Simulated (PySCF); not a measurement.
Trends in electronic spectra. Computed with TDDFT CAM-B3LYP/def2-SVPD, vertical, gas phase, core orbitals frozen in the response in PySCF. Geometries: GFN2-xTB; one conformer of each isolated species. Triplets are in the Tamm–Dancoff approximation. 'Strongest' means the level of largest summed f among the lowest 8 singlets; it needn't be the same kind of state in each.

**Question.** Rank by computed lowest singlet excitation energy, lowest first.
A. `N#CC1(O[SiH2]O)CC1`
B. `c1c2c(cccc2F)co1`
C. `F[C@@H]1CN[Si@@H](F)C1`
D. `[SiH3]/C=C\[SiH2][SiH]1CC1`
E. `C#C[SiH2][SiH2][SiH2]CC`
F. `[SiH3]C([SiH3])([SiH3])C1=CC1`
G. `C([SiH2]C#C[SiH3])C[SiH3]`
H. `C=C(C)CC(C)=O`

**Answer.** B (4.01 eV), H (4.37 eV), D (5.24 eV), G (5.66 eV), F (5.94 eV), E (6.06 eV), C (6.54 eV), A (6.81 eV).

```
                       SMILES  S1 (eV)  LUMO (eV)  T1 (eV)  strongest (eV)  gap (eV)  first f ≥ 0.01 (nm)    S1 mainly
               Fc1cccc2cocc12     4.01      -0.49     2.33            6.63      6.60                  309    H→L (98%)
                C=C(C)CC(C)=O     4.37       0.33     3.78            8.10      8.71                  193    H→L (63%)
   [SiH3]/C=C\[SiH2][SiH]1CC1     5.24      -0.13     3.94            6.22      7.90                  217    H→L (85%)
      [SiH3]C#C[SiH2]CC[SiH3]     5.66       0.53     4.72            7.77      9.64                  174  H-1→L (48%)
[SiH3]C([SiH3])([SiH3])C1=CC1     5.94       0.87     3.99            5.94      8.93                  209    H→L (92%)
      C#C[SiH2][SiH2][SiH2]CC     6.06       0.48     5.05            6.78      9.61                  197  H→L+2 (20%)
       F[C@@H]1CN[Si@@H](F)C1     6.54       1.20     6.26            7.50      9.84                  165    H→L (59%)
           N#CC1(O[SiH2]O)CC1     6.81       0.59     6.21            7.68     10.07                  161  H→L+1 (42%)
```

H and L stand for HOMO and LUMO.

Run times: 8 timed runs behind this (TDDFT CAM-B3LYP/def2-SVPD; inputs of 14 to 19 atoms) needed 70 s to 2.7 min of wall time each (median 98 s), on one thread of various Arm Neoverse and Intel Xeon processors (where recorded). Some hosts were shared, so the times are rough.
